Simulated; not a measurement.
Results of a calculation; reference values are marked as such.
All-electron atom: the roentgenium ion Rg6+ in [Rn] 5f13 6d6 (not the ground configuration). Code: a radial shooting solver on a logarithmic mesh with Libxc functionals. Model: scalar-relativistic Kohn-Sham, PBE, spin-polarised, spherical densities, finite nucleus; open shells are filled with parallel spins first (spin-orbit coupling, left out, can overturn this in heavy ions); Fermi nuclear charge, rms radius 6.05 fm (estimated from 0.836 A^(1/3) + 0.57 fm).

X-ray form factor f0, the Fourier transform of the density (f0(0) = 105):

sin(theta)/lambda (1/angstrom),f0 (electrons)
0.05,104.224
0.1,101.995
0.15,98.584
0.2,94.360
0.25,89.704
0.3,84.940
0.4,75.929
0.5,68.185
0.6,61.718
0.8,51.636
1,44.163
1.25,37.316
1.5,32.225
2,24.449

Cost: the run behind this took 0.41 s on one thread (processor not recorded).
